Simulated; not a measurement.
System: HgCl, charge 1, singlet. HgCl+ (SMILES [Cl][Hg+]).
B3LYP-D3(BJ)/def2-TZVP minimum from the program:
```
Hg
Cl 1 2.2708
```
Charge +1, spin multiplicity 1.

Total energies in def2-TZVPP, 18 correlated electrons, 9 frozen orbitals. Radicals and triplets start from unrestricted determinants; spin-orbit coupling is neglected. Correlated methods leave the cores frozen (noble-gas shells, and filled d and f shells in the p block). Past Kr the def2 sets carry scalar-relativistic core potentials. The T1 diagnostic of ClHg+ ([Cl][Hg+], singlet) is 0.027 in this basis. The spin of ClHg+ ([Cl][Hg+], singlet) was assumed, and the state is the lowest solution found for it.

```tsv
method	program	energy (Eh)	minus CCSDT(Q) (mEh)
HF	unnamed code	-611.73570	591.55
MP2	unnamed code	-612.31499	12.26
CCSD	unnamed code	-612.30240	24.85
CCSD(T)	unnamed code	-612.32663	0.62
CCSDT(Q)	unnamed code	-612.32725	0.00
```

Rough core times of the program's runs on a shared machine: CCSD(T) under 20 s, CCSDT(Q) 10 min.
